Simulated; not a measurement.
Consider the substitution at a C–C bond: `CC1(C)C=C1F` + `O[CH2][GaH2]` → `CO[CH2][GaH2]` + `CC1C=C1F`.

Program: an electronic-structure code. Geometries: PBE0-D4/def2-TZVP. ΔE: electronic, gas phase. CCSD(T)/CBS is the MP2 limit (def2-TZVPP, def2-QZVPP) plus CCSD(T) − MP2 in def2-TZVPP, frozen cores. For Ga outer-core shells are correlated without core-valence functions, which leaves a few kJ/mol of doubt a bond. Scalar relativity is left out up to krypton. Each species was taken in one conformer, which may not be the lowest.

```csv
species,CCSD/CBS(def2) energy (Eh)
`CC1(C)C=C1F`,-294.11593
`O[CH2][GaH2]`,-2040.10533
`CO[CH2][GaH2]`,-2079.34478
`CC1C=C1F`,-254.85882
```

**Question.** Work out ΔE.

**Answer.** ΔE = (-2079.34478) + (-254.85882) − (-294.11593) − (-2040.10533) = 0.01766 Eh = +46.4 kJ/mol. CCSD(T)/CBS gives +47.3 kJ/mol.

Largest T1 diagnostic among the species: 0.012.

In def2-TZVPP, CCSD(T) changes the Hartree–Fock value by +12.0 kJ/mol (the triples alone add +0.9 kJ/mol) and MP2 changes it by +17.6 kJ/mol. The D4 term adds +3.2 kJ/mol with B3LYP and +1.8 kJ/mol with PBE0; it sums over pairs of atoms, weighted by their polarisabilities, and B3LYP, whose exchange is more repulsive, gets the larger term.

B3LYP here is the variant with VWN-RPA as its local correlation; programs differ in this.

Wall times of runs on species here (8 to 13 atoms): PBE0-D4/def2-TZVPP single point (4 runs), 1.9 to 3.5 s each; CCSD(T)/def2-TZVPP single point (4 runs), 33 s to 5.8 min each. They ran on 2 to 4 threads of various Arm Neoverse and Intel Xeon processors. The hosts were shared with other jobs. The program was a development build.
